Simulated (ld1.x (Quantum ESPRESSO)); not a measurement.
## Logarithmic derivatives: Ra, TM

```
Element                 : radium
Generator               : ld1.x (Quantum ESPRESSO) 7.5
Type                    : norm-conserving Troullier–Martins (Kleinman–Bylander form)
Functional              : LDA (PZ)
Relativity              : scalar-relativistic
Frozen core             : [Xe] 4f14 5d10
Valence charge          : 10
Reference configuration : 6s2 6p6 6d0 7s0 7p0 (charge +2)
Partial waves           : 6s (bound): rc 2.30 bohr; 6p (bound): rc 2.10 bohr; 6d (bound, empty): rc 4.20 bohr
Local potential         : all-electron potential smoothed inside 1.75 bohr (lloc = -2)
Core correction         : a·sin(br)/r model core, default radius (core density twice the valence density)
```

The phase is arctan(r·u′/u) with u = r·R(r), unwrapped; energies in Ry, scanned from -5 to 5 Ry. A pole is an energy at which the radial function vanishes at the test radius. The pseudo phase is shifted by a multiple of π to meet the all-electron one at the reference energy, and phase errors are pseudo minus all-electron; the curves can meet again beyond the range given. Levels narrower than the energy grid can be missing from the lists of poles.

```
channel  radius (bohr)  reference energy (Ry)  poles, all-electron             poles, pseudo  unbroken range about the reference energy with phases within 0.05 rad  phase error 1 Ry above the reference energy (rad)
      s           4.56                  -3.50   -3.49, -0.43, 2.69  -3.49, -0.79, 0.26, 3.18                                                             below -1.4                                             -0.000
      p           4.56                  -2.12    -2.10, 0.34, 3.73         -2.10, 0.27, 2.74                                                             below -0.7                                             -0.003
      d           4.56                  -0.87          -0.67, 1.67         -0.67, 1.41, 3.69                                                              below 0.1                                             -0.058
```

Phases in the s channel:

```tsv
E (Ry)	all-electron	pseudo
-5.00	1.460	1.460
-4.74	1.456	1.456
-4.48	1.451	1.451
-4.22	1.446	1.446
-3.96	1.440	1.440
-3.70	1.432	1.432
-3.44	-1.706	-1.706
-3.18	-1.722	-1.722
-2.92	-1.734	-1.734
-2.66	-1.749	-1.749
-2.40	-1.767	-1.768
-2.14	-1.793	-1.794
-1.88	-1.833	-1.835
-1.62	-1.905	-1.914
-1.36	-2.083	-2.146
-1.10	-2.995	-3.842
-0.84	-4.386	-4.664
-0.58	-4.645	-4.888
-0.32	-4.747	-5.596
-0.06	-4.818	-7.628
0.20	-4.891	-7.829
0.46	-5.000	-7.917
0.72	-5.257	-7.994
0.98	-6.302	-8.105
1.24	-7.362	-8.380
1.50	-7.617	-9.662
1.76	-7.718	-10.592
2.02	-7.774	-10.794
2.28	-7.811	-10.878
2.54	-7.840	-10.926
2.80	-7.864	-10.959
3.06	-7.888	-10.985
3.32	-7.912	-11.008
3.58	-7.940	-11.029
3.84	-7.977	-11.052
4.10	-8.036	-11.080
4.36	-8.153	-11.116
4.62	-8.539	-11.175
4.88	-10.082	-11.296
```

Time and hardware: the run behind this took 6.2 s of wall time on one thread (processor not recorded).
